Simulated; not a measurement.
All-electron atom: Sg4+ in [Rn] 5f14 6d2.

Calculated with a radial shooting solver on a logarithmic mesh with Libxc functionals: scalar-relativistic Kohn-Sham, PBEsol, spin-polarised, spherical densities, finite nucleus; open shells are filled with parallel spins first (spin-orbit coupling, left out, can overturn this in heavy ions); Fermi nuclear charge, rms radius 5.97 fm (estimated from 0.836 A^(1/3) + 0.57 fm).

Energy parts (eV):
total: -1100487.48
kinetic: 1393946.92
electron-nucleus: -2873054.58
Hartree: 395055.65
exchange-correlation: -16435.47

Orbitals (lengths in bohr, moments of r in powers of bohr):
\begin{tabular}{lrrr}
orbital & occ. & eigenvalue (eV) & <r^4> \\ \hline
1s down & 1 & -165690.6 & 8.806e-08 \\
1s up & 1 & -165690.6 & 8.806e-08 \\
2s up & 1 & -32875.93 & 0.00001113 \\
2s down & 1 & -32875.88 & 0.00001113 \\
2p up & 3 & -25640.31 & 0.00001217 \\
2p down & 3 & -25640.26 & 0.00001217 \\
3s up & 1 & -8696.487 & 0.0003930 \\
3s down & 1 & -8696.470 & 0.0003930 \\
3p up & 3 & -6748.115 & 0.0005382 \\
3p down & 3 & -6748.098 & 0.0005382 \\
3d up & 5 & -5420.605 & 0.0004272 \\
3d down & 5 & -5420.570 & 0.0004272 \\
4s up & 1 & -2428.148 & 0.007448 \\
4s down & 1 & -2428.105 & 0.007448 \\
4p up & 3 & -1795.900 & 0.01139 \\
4p down & 3 & -1795.860 & 0.01139 \\
4d up & 5 & -1290.130 & 0.01388 \\
4d down & 5 & -1290.083 & 0.01388 \\
4f up & 7 & -798.8987 & 0.01323 \\
4f down & 7 & -798.8549 & 0.01323 \\
5s up & 1 & -619.7655 & 0.1137 \\
5s down & 1 & -619.6641 & 0.1137 \\
5p up & 3 & -412.8627 & 0.2006 \\
5p down & 3 & -412.7766 & 0.2006 \\
5d up & 5 & -234.1324 & 0.3662 \\
5d down & 5 & -234.0449 & 0.3653 \\
6s up & 1 & -131.6539 & 2.384 \\
6s down & 1 & -131.0750 & 2.341 \\
6p up & 3 & -81.0058 & 5.993 \\
6p down & 3 & -79.8405 & 5.843 \\
5f up & 7 & -70.6622 & 1.386 \\
5f down & 7 & -70.3720 & 1.340 \\
6d up & 2 & -40.9732 & 24.09 \\
6d down & 0 & -39.2323 & 24.22 \\
\end{tabular}

The highest occupied level is 6d up at -40.973 eV. For comparison, the ionisation energy in NIST's Atomic Spectra Database is 47.2 eV (semi-empirical). In exact Kohn-Sham theory the highest level is minus the ionisation energy, but local and semilocal functionals leave it too shallow, through self-interaction and a potential that decays too fast; potentials with the right tail come closer. Spin moment in Bohr magnetons: 2. The density falls to 0.001 e/bohr^3 at r = 3.35 bohr. Summed over all electrons, <r^2> = 45.78 bohr^2, which gives a Langevin (diamagnetic) susceptibility term of -36.3 x 10^-6 cm^3/mol.

Time and hardware: the calculation behind this took 0.45 s (wall time) on one thread (processor not recorded).
